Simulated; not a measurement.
Problem. Np66+, configuration [Ar] 3d9 (the NIST ground configuration). All-electron calculation, scalar-relativistic Kohn-Sham, PBE, spin-unpolarised, spherical densities, point nucleus. Program: a radial shooting solver on a logarithmic mesh with Libxc functionals. Some entries of the table are withheld. Estimate them.

orbital  occ.  eigenvalue (Ry)  <1/r> (bohr^-1)
1s          2              (1)              (2)
2s          2        -1964.669              (3)
2p          6        -1680.503            24.57
3s          2        -715.6897              (4)
3p          6        -635.7431            9.778
3d          9              (5)              (6)

Solution. 
(1) 1s eigenvalue (Ry): -9090.077
(2) 1s <1/r> (bohr^-1): 125.6
(3) 2s <1/r> (bohr^-1): 29.66
(4) 3s <1/r> (bohr^-1): 11.20
(5) 3d eigenvalue (Ry): -572.3663
(6) 3d <1/r> (bohr^-1): 9.062

Time and hardware: the calculation behind this took 0.08 s of wall time on one thread (processor not recorded).
